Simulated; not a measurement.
Reaction (formal exchange of groups at a B–Si bond): `B[SiH2]N[SiH3]` + `C=NBF` → `B/C=N\BF` + `[SiH3]N[SiH3]`

Calculated with an electronic-structure code (gas phase, PBE0-D4/def2-TZVP geometries, no zero-point term in ΔE). CBS: MP2 limit from def2 TZ/QZ plus the TZ coupled-cluster correction, frozen cores. This one scheme is used for every species. Functionals use def2-TZVPP. HSE06 is defined as in plane-wave codes. Each species was taken in one conformer, which may not be the lowest. Close contacts that the SMILES don't draw, and that count in the energies: N···B 1.97 Å in `B/C=N\BF`.

`B[SiH2]N[SiH3]`:

Cartesian coordinates in Å:
```
B 0.181 0.860 -2.439
Si 0.456 0.791 -0.456
N -0.109 -0.683 0.259
Si -0.508 -0.989 1.909
H 0.316 1.895 -3.023
H -0.067 -0.109 -3.097
H 1.931 1.009 -0.269
H -0.213 1.919 0.250
H -0.077 -1.491 -0.346
H 0.590 -1.647 2.673
H -1.700 -1.876 1.994
H -0.800 0.321 2.544
```

`C=NBF`:

```xyz
7

C    -0.820    0.912   -0.462
N    -0.043    0.046   -0.039
B     0.800   -0.899    0.482
F     1.668   -1.539   -0.309
H    -0.541    1.972   -0.493
H    -1.822    0.660   -0.828
H     0.759   -1.153    1.650
```

`B/C=N\BF`:

```xyz
9

B     1.089   -0.544   -0.410
C     0.990    0.513    0.699
N    -0.249    0.580    0.508
B    -1.466    0.156   -0.038
F    -2.020    0.844   -1.033
H     0.945   -1.688   -0.097
H     1.238   -0.190   -1.539
H     1.520    1.092    1.454
H    -2.047   -0.763    0.456
```

`[SiH3]N[SiH3]`:

Z-matrix (Å, degrees):
```
Si
N 1 1.726
H 1 1.490 2 112.6
H 1 1.484 2 107.4 3 119.9
H 1 1.489 2 110.9 3 -120.0
Si 2 1.726 1 128.9 3 -109.8
H 2 1.011 1 115.5 3 66.2
H 6 1.490 2 112.6 1 109.8
H 6 1.484 2 107.4 1 -10.1
H 6 1.488 2 110.9 1 -130.1
```

| level | ΔE (kJ/mol) |
| --- | --- |
| r2SCAN0-D4 | -26.5 |
| B2PLYP | -25.4 |
| HSE06 | -23.4 |
| MP2/CBS(def2) | -36.9 |

(1) What does CCSD(T)/CBS give? (Estimate.)

Largest T1 diagnostic among the species: 0.016.

Results:

(1) The program gave: -25.6 kJ/mol. The listed levels differ from it by -0.9, 0.2, 2.2, -11.3 kJ/mol.

From PBE to PBE0 (25 % exact exchange), in def2-TZVPP and without D4, ΔE moves by +3.8 kJ/mol. Leaving LDA and LC-ωPBE aside and taking each functional with its dispersion term where it has one, the values, not all of them listed here, spread over 15.3 kJ/mol, from r2SCAN-D4 to BHLYP-D4. LDA lies −14.0 kJ/mol from PBE without D4.

CCSD(T)/CBS has its own doubt, a few kJ/mol and more with outer-core shells, so smaller differences from it don't rank the levels.

Wall-clock times of runs on species here (7 to 12 atoms): LC-wPBE/def2-TZVPP single point (4 runs), 1.8 to 4.3 s each on 2 to 4 threads; BHLYP-D4/def2-TZVPP single point (4 runs), 2.1 to 6 s each on 2 to 4 threads; r2SCAN0-D4/def2-TZVPP single point (4 runs), 3.4 to 6.5 s each on 2 to 4 threads; r2SCAN-D4/def2-TZVPP single point (4 runs), 3.8 to 7 s each on 2 to 4 threads; CCSD(T)/def2-TZVPP single point (4 runs), 13 s to 1.9 min each on 2 to 4 threads, plus one NVIDIA H100 GPU for one of the runs; PBE0-D4/def2-TZVP vibrational analysis (4 runs), 64 s to 2.8 min each on 2 to 4 threads. They ran on AMD EPYC 7B13 or Arm Neoverse V1 (where recorded). Some hosts and some GPUs were shared, so the times are rough. The program was a development build.
